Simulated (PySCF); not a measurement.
PySCF input for CH7ClFNSi2, SMILES CN[SiH2][Si@@H](F)Cl, M06-2X/def2-TZVP. Geometry optimised at B3LYP-D3(BJ)/def2-SVP. The structure was generated by enumeration; whether it is a known compound was not checked. The values are those of a single conformer.

```python
import numpy as np
from pyscf import gto, scf, dft, lo
from pyscf.data import radii
from pyscf.prop.polarizability import rks as pol

mol = gto.M(
    atom='''
    C    -3.23981694   -1.09131682   -0.57722407
    N    -1.78601819   -1.06723537   -0.56566140
    Si   -0.81189682    0.26703453   -1.09203697
    Si    1.26788874    0.00799053   -0.04164788
    F     2.30342645    1.15376709   -0.56214447
    Cl    1.01455405    0.25934429    2.00336815
    H    -3.63242896   -1.71719040    0.24222928
    H    -3.67469961   -1.46490954   -1.52531492
    H    -3.62867946   -0.07286640   -0.41859290
    H    -1.36765120   -1.99284298   -0.56742259
    H    -1.45224144    1.52647335   -0.61665554
    H    -0.59895939    0.40428455   -2.57260036
    H     1.93354505   -1.30750764   -0.24503940
    ''',
    basis='def2-TZVP',
    charge=0,
    spin=0,
    max_memory=1600,
    verbose=4,
)
mf = dft.RKS(mol, xc='m06-2x').density_fit(auxbasis='def2-universal-jkfit')
mf.grids.level = 4
mf.conv_tol = 1e-10
mf.max_cycle = 100
mf.kernel()
mf.analyze()

# [left out here: the lines that compute and print the populations, bond orders and multipoles]
```

Program output:

```
[...]
MO #218 energy= 5.2877662695383    occ= 0
MO #219 energy= 5.59076824368193   occ= 0
MO #220 energy= 6.23028356893651   occ= 0
MO #221 energy= 6.29688681064816   occ= 0
MO #222 energy= 6.3240412452458    occ= 0
MO #223 energy= 6.3396274941338    occ= 0
MO #224 energy= 6.45115751458037   occ= 0
MO #225 energy= 6.71898537509882   occ= 0
MO #226 energy= 6.91694618658379   occ= 0
MO #227 energy= 6.91811715357754   occ= 0
MO #228 energy= 6.9242287360651    occ= 0
MO #229 energy= 6.92857231189784   occ= 0
MO #230 energy= 6.95645697486079   occ= 0
MO #231 energy= 6.97048111628695   occ= 0
MO #232 energy= 7.19587508238974   occ= 0
MO #233 energy= 8.33659121905113   occ= 0
MO #234 energy= 8.34428619738688   occ= 0
MO #235 energy= 8.57079315583335   occ= 0
MO #236 energy= 8.57773180100104   occ= 0
MO #237 energy= 8.72756055773026   occ= 0
MO #238 energy= 10.7418952612582   occ= 0
MO #239 energy= 10.8248614278858   occ= 0
MO #240 energy= 10.8394269546173   occ= 0
MO #241 energy= 11.158090459456    occ= 0
MO #242 energy= 11.3567805735819   occ= 0
MO #243 energy= 22.3984068661084   occ= 0
MO #244 energy= 25.0378461236865   occ= 0
MO #245 energy= 32.1877387897279   occ= 0
MO #246 energy= 57.1024614609937   occ= 0
 ** Mulliken pop on meta-lowdin orthogonal AOs  **
 ** Mulliken pop  **
pop of  0 C 1s            1.99995
pop of  0 C 2s            1.02026
pop of  0 C 3s            0.00222
pop of  0 C 4s            0.00092
pop of  0 C 5s            0.00004
pop of  0 C 2px           0.89201
pop of  0 C 2py           1.14442
pop of  0 C 2pz           1.13329
pop of  0 C 3px           0.00368
pop of  0 C 3py           0.00204
pop of  0 C 3pz           0.00292
pop of  0 C 4px           0.00047
pop of  0 C 4py           0.00027
pop of  0 C 4pz           0.00027
pop of  0 C 3dxy          0.00061
pop of  0 C 3dyz          0.00092
pop of  0 C 3dz^2         0.00144
pop of  0 C 3dxz          0.00351
pop of  0 C 3dx2-y2       0.00173
pop of  0 C 4dxy          0.00017
pop of  0 C 4dyz          0.00021
pop of  0 C 4dz^2         0.00008
pop of  0 C 4dxz          0.00009
pop of  0 C 4dx2-y2       0.00008
pop of  0 C 4f-3          0.00007
pop of  0 C 4f-2          0.00008
pop of  0 C 4f-1          0.00064
pop of  0 C 4f+0          0.00009
pop of  0 C 4f+1          0.00037
pop of  0 C 4f+2          0.00008
pop of  0 C 4f+3          0.00043
pop of  1 N 1s            1.99997
pop of  1 N 2s            1.29345
pop of  1 N 3s            0.00187
pop of  1 N 4s            0.00136
pop of  1 N 5s            0.00009
pop of  1 N 2px           1.18974
pop of  1 N 2py           1.30440
pop of  1 N 2pz           1.76259
pop of  1 N 3px           0.00156
pop of  1 N 3py           0.00145
pop of  1 N 3pz           0.02621
pop of  1 N 4px           0.00045
pop of  1 N 4py           0.00111
pop of  1 N 4pz           0.00062
pop of  1 N 3dxy          0.00096
pop of  1 N 3dyz          0.00079
pop of  1 N 3dz^2         0.00228
pop of  1 N 3dxz          0.00084
pop of  1 N 3dx2-y2       0.00046
pop of  1 N 4dxy          0.00022
pop of  1 N 4dyz          0.00015
pop of  1 N 4dz^2         0.00016
pop of  1 N 4dxz          0.00027
pop of  1 N 4dx2-y2       0.00028
pop of  1 N 4f-3          0.00004
pop of  1 N 4f-2          0.00010
pop of  1 N 4f-1          0.00044
pop of  1 N 4f+0          0.00041
pop of  1 N 4f+1          0.00031
pop of  1 N 4f+2          0.00004
pop of  1 N 4f+3          0.00056
pop of  2 Si 1s           1.99999
pop of  2 Si 2s           1.99969
pop of  2 Si 3s           1.05078
pop of  2 Si 4s           0.00289
pop of  2 Si 5s           0.00031
pop of  2 Si 2px          1.99993
pop of  2 Si 2py          1.99993
pop of  2 Si 2pz          1.99994
pop of  2 Si 3px          0.78483
pop of  2 Si 3py          0.69274
pop of  2 Si 3pz          0.86051
pop of  2 Si 4px          0.00762
pop of  2 Si 4py          0.00832
pop of  2 Si 4pz          0.00972
pop of  2 Si 5px          0.00067
pop of  2 Si 5py          0.00078
pop of  2 Si 5pz          0.00049
pop of  2 Si 6px          0.00003
pop of  2 Si 6py          0.00006
pop of  2 Si 6pz          0.00002
pop of  2 Si 3dxy         0.00687
pop of  2 Si 3dyz         0.01320
pop of  2 Si 3dz^2        0.01285
pop of  2 Si 3dxz         0.01145
pop of  2 Si 3dx2-y2      0.00845
pop of  2 Si 4dxy         0.00213
pop of  2 Si 4dyz         0.00052
pop of  2 Si 4dz^2        0.00258
pop of  2 Si 4dxz         0.00078
pop of  2 Si 4dx2-y2      0.00148
pop of  2 Si 4f-3         0.00023
pop of  2 Si 4f-2         0.00031
pop of  2 Si 4f-1         0.00068
pop of  2 Si 4f+0         0.00158
pop of  2 Si 4f+1         0.00054
pop of  2 Si 4f+2         0.00022
pop of  2 Si 4f+3         0.00101
pop of  3 Si 1s           1.99999
pop of  3 Si 2s           1.99969
pop of  3 Si 3s           1.03333
pop of  3 Si 4s           0.00677
pop of  3 Si 5s           0.00034
pop of  3 Si 2px          1.99994
pop of  3 Si 2py          1.99994
pop of  3 Si 2pz          1.99993
pop of  3 Si 3px          0.73992
pop of  3 Si 3py          0.64280
pop of  3 Si 3pz          0.56865
pop of  3 Si 4px          0.01328
pop of  3 Si 4py          0.01203
pop of  3 Si 4pz          0.01368
pop of  3 Si 5px          0.00101
pop of  3 Si 5py          0.00117
pop of  3 Si 5pz          0.00056
pop of  3 Si 6px          0.00004
pop of  3 Si 6py          0.00006
pop of  3 Si 6pz          0.00002
pop of  3 Si 3dxy         0.00754
pop of  3 Si 3dyz         0.01158
pop of  3 Si 3dz^2        0.01163
pop of  3 Si 3dxz         0.01636
pop of  3 Si 3dx2-y2      0.01848
pop of  3 Si 4dxy         0.00423
pop of  3 Si 4dyz         0.00121
pop of  3 Si 4dz^2        0.00359
pop of  3 Si 4dxz         0.00184
pop of  3 Si 4dx2-y2      0.00180
pop of  3 Si 4f-3         0.00109
pop of  3 Si 4f-2         0.00056
pop of  3 Si 4f-1         0.00109
pop of  3 Si 4f+0         0.00164
pop of  3 Si 4f+1         0.00127
pop of  3 Si 4f+2         0.00032
pop of  3 Si 4f+3         0.00107
pop of  4 F 1s            1.99999
pop of  4 F 2s            1.84567
pop of  4 F 3s            0.00201
pop of  4 F 4s            0.00042
pop of  4 F 5s            0.00005
pop of  4 F 2px           1.87645
pop of  4 F 2py           1.86088
pop of  4 F 2pz           1.91163
pop of  4 F 3px           0.00279
pop of  4 F 3py           0.00198
pop of  4 F 3pz           0.00256
pop of  4 F 4px           0.00085
pop of  4 F 4py           0.00098
pop of  4 F 4pz           0.00055
pop of  4 F 3dxy          0.00287
pop of  4 F 3dyz          0.00146
pop of  4 F 3dz^2         0.00105
pop of  4 F 3dxz          0.00124
pop of  4 F 3dx2-y2       0.00171
pop of  4 F 4dxy          0.00049
pop of  4 F 4dyz          0.00024
pop of  4 F 4dz^2         0.00017
pop of  4 F 4dxz          0.00020
pop of  4 F 4dx2-y2       0.00026
pop of  4 F 4f-3          0.00006
pop of  4 F 4f-2          0.00007
pop of  4 F 4f-1          0.00003
pop of  4 F 4f+0          0.00003
pop of  4 F 4f+1          0.00003
pop of  4 F 4f+2          0.00002
pop of  4 F 4f+3          0.00007
pop of  5 Cl 1s           1.99999
pop of  5 Cl 2s           1.99975
pop of  5 Cl 3s           1.85820
pop of  5 Cl 4s           0.00122
pop of  5 Cl 5s           0.00023
pop of  5 Cl 2px          1.99998
pop of  5 Cl 2py          1.99998
pop of  5 Cl 2pz          1.99997
pop of  5 Cl 3px          1.92595
pop of  5 Cl 3py          1.91989
pop of  5 Cl 3pz          1.57162
pop of  5 Cl 4px          0.00264
pop of  5 Cl 4py          0.00135
pop of  5 Cl 4pz          0.00197
pop of  5 Cl 5px          0.00009
pop of  5 Cl 5py          0.00009
pop of  5 Cl 5pz          0.00047
pop of  5 Cl 6px          0.00020
pop of  5 Cl 6py          0.00009
pop of  5 Cl 6pz          0.00017
pop of  5 Cl 3dxy         0.00017
pop of  5 Cl 3dyz         0.00390
pop of  5 Cl 3dz^2        0.01201
pop of  5 Cl 3dxz         0.00385
pop of  5 Cl 3dx2-y2      0.00024
pop of  5 Cl 4dxy         0.00003
pop of  5 Cl 4dyz         0.00043
pop of  5 Cl 4dz^2        0.00044
pop of  5 Cl 4dxz         0.00043
pop of  5 Cl 4dx2-y2      0.00006
pop of  5 Cl 4f-3         0.00000
pop of  5 Cl 4f-2         0.00004
pop of  5 Cl 4f-1         0.00041
pop of  5 Cl 4f+0         0.00096
pop of  5 Cl 4f+1         0.00040
pop of  5 Cl 4f+2         0.00005
pop of  5 Cl 4f+3         0.00000
pop of  6 H 1s            0.87810
pop of  6 H 2s            0.00422
pop of  6 H 3s            0.00251
pop of  6 H 2px           0.00017
pop of  6 H 2py           0.00031
pop of  6 H 2pz           0.00044
pop of  7 H 1s            0.89443
pop of  7 H 2s            0.00384
pop of  7 H 3s            0.00252
pop of  7 H 2px           0.00020
pop of  7 H 2py           0.00016
pop of  7 H 2pz           0.00068
pop of  8 H 1s            0.87753
pop of  8 H 2s            0.00387
pop of  8 H 3s            0.00242
pop of  8 H 2px           0.00018
pop of  8 H 2py           0.00063
pop of  8 H 2pz           0.00009
pop of  9 H 1s            0.76290
pop of  9 H 2s            0.00501
pop of  9 H 3s            0.00357
pop of  9 H 2px           0.00019
pop of  9 H 2py           0.00061
pop of  9 H 2pz           0.00176
pop of  10 H 1s           1.08249
pop of  10 H 2s           0.00322
pop of  10 H 3s           0.00078
pop of  10 H 2px          0.00099
pop of  10 H 2py          0.00292
pop of  10 H 2pz          0.00049
pop of  11 H 1s           1.11207
pop of  11 H 2s           0.00364
pop of  11 H 3s           0.00207
pop of  11 H 2px          0.00011
pop of  11 H 2py          0.00014
pop of  11 H 2pz          0.00482
pop of  12 H 1s           1.09599
pop of  12 H 2s           0.00421
pop of  12 H 3s           0.00108
pop of  12 H 2px          0.00142
pop of  12 H 2py          0.00381
pop of  12 H 2pz          0.00024
 [note: PySCF takes these on meta-Lowdin orbitals]
 ** Mulliken atomic charges  **
charge of    0C =     -0.21335
charge of    1N =     -0.59317
charge of    2Si =      0.51587
charge of    3Si =      0.88156
charge of    4F =     -0.51681
charge of    5Cl =     -0.30725
charge of    6H =      0.11426
charge of    7H =      0.09817
charge of    8H =      0.11528
charge of    9H =      0.22596
charge of   10H =     -0.09089
charge of   11H =     -0.12286
charge of   12H =     -0.10676
Dipole moment(X, Y, Z, Debye): -2.13107, -2.07107, -1.20649
Mulliken charges [-3.011e-01 -4.997e-01  2.109e-01  5.360e-01 -3.367e-01 -2.265e-01
  1.448e-01  1.400e-01  1.427e-01  2.359e-01  2.000e-04 -2.800e-02
 -1.860e-02] spin [0. 0. 0. 0. 0. 0. 0. 0. 0. 0. 0. 0. 0.]
lowdin charges [-0.3583 -0.1487  0.0915 -0.1774 -0.0293  0.2079  0.1141  0.1067  0.1195
  0.172  -0.0198 -0.0371 -0.0411] spin [0. 0. 0. 0. 0. 0. 0. 0. 0. 0. 0. 0. 0.]
meta_lowdin charges [-0.2133 -0.5932  0.5159  0.8816 -0.5168 -0.3073  0.1143  0.0982  0.1153
  0.226  -0.0909 -0.1229 -0.1068] spin [0. 0. 0. 0. 0. 0. 0. 0. 0. 0. 0. 0. 0.]
IAO charges [-0.2859 -0.6971  0.6338  0.9864 -0.5526 -0.3318  0.1428  0.1236  0.1437
  0.2584 -0.1199 -0.1574 -0.1439] spin [0. 0. 0. 0. 0. 0. 0. 0. 0. 0. 0. 0. 0.]
bond order C1-N2: Mayer 0.930, Wiberg (Lowdin) 1.419
bond order C1-Si3: Mayer 0.018, Wiberg (Lowdin) 0.188
bond order N2-Si3: Mayer 1.128, Wiberg (Lowdin) 1.445
bond order Si3-Si4: Mayer 0.920, Wiberg (Lowdin) 1.058
bond order Si4-F5: Mayer 1.045, Wiberg (Lowdin) 1.684
bond order Si4-Cl6: Mayer 1.164, Wiberg (Lowdin) 1.812
bond order C1-H7: Mayer 0.970, Wiberg (Lowdin) 0.928
bond order C1-H8: Mayer 0.969, Wiberg (Lowdin) 0.933
bond order C1-H9: Mayer 0.973, Wiberg (Lowdin) 0.918
bond order N2-H10: Mayer 0.907, Wiberg (Lowdin) 0.894
bond order Si3-H11: Mayer 0.949, Wiberg (Lowdin) 0.921
bond order Si3-H12: Mayer 0.931, Wiberg (Lowdin) 0.932
bond order Si4-H13: Mayer 0.933, Wiberg (Lowdin) 0.937
dipole / D [-2.1311 -2.0711 -1.2065] traceless quadrupole (Buckingham) / D A [[ 0.919  -1.6099  0.6978]
 [-1.6099  3.1949  1.9445]
 [ 0.6978  1.9445 -4.1139]]
ESP charges [-0.2135 -0.5998  0.3234  0.1978 -0.1915 -0.1307  0.1084  0.1051  0.1313
  0.3567 -0.0303 -0.0612  0.0043]
Isotropic polarizability 82.9433125958
Polarizability anisotropy 17.0104822841
 [note: both in bohr^3. This anisotropy is formed from the diagonal elements alone (xx 90.83, yy 71.94, zz 86.05), so it depends on the axes; the rotationally invariant anisotropy also includes the off-diagonal elements (xy 2.92, xz 6.10, yz -0.10) and is larger]
```

Self-consistency was reached.
